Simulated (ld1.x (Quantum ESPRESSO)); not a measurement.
**Pseudopotential generation for fluorine: PAW, PBE, non-relativistic.**

| Quantity | Value |
| --- | --- |
| Element | fluorine (F) |
| Generator | ld1.x (Quantum ESPRESSO) 7.5 |
| Type | PAW |
| Functional | PBE |
| Relativity | non-relativistic |
| Frozen core | [He] |
| Valence charge | 7 |
| Reference configuration | 2s2 2p5 |
| Partial waves | 2s (bound): rcut 0.50, rcutus 0.65 bohr; 2s channel at -1.4 Ry: rcut 0.50, rcutus 0.65 bohr; 2p (bound): rcut 1.70, rcutus 2.00 bohr; 2p channel at 0.45 Ry: rcut 1.70, rcutus 2.00 bohr |
| Local potential | all-electron potential smoothed inside 1.85 bohr (lloc = -1) |
| Core correction | Bessel-smoothed model core inside 0.35 bohr |
| Augmentation charge | BESSEL, radius 0.55 bohr |

All-electron outer shells of the reference configuration (PBE, non-relativistic, ld1.x):

| shell | level (eV) | outermost node (bohr) | outermost maximum (bohr) |
| --- | --- | --- | --- |
| 2s | -29.82 | 0.24 | 0.76 |
| 2p | -11.12 | – | 0.71 |

Q: Estimate the cutoffs (Ry, on a coarse ladder) from which the occupation-weighted sum of valence levels, in a spherical-Bessel basis at the reference potential, stays within 10 and 1 mRy of its value at 400 Ry.

A: 80 Ry and 110 Ry.

Q: What does a ghost test show?

A: No extra level below or beside the all-electron valence levels (s, p, d, f tested).

Q: Is the overlap operator S = 1 + Σ q|β⟩⟨β| positive definite (Bessel basis up to 400 Ry)?

A: Yes: its lowest eigenvalue is 0.17 (p channel).

Q: Which valence shell sets the plane-wave cutoff?

A: 2s: its level needs 100 Ry to come within 1 mRy, against 18 Ry for 2p.

Test run stopped at test 3 of 7 (negative rho), 2 before it not solved. Not counted: 2s2 2p4 (solver errors, printed error -485 eV); 2s2 2p3 (solver errors, printed error -272 eV).

The calculation behind this took 4 s of wall time on one thread (processor not recorded).
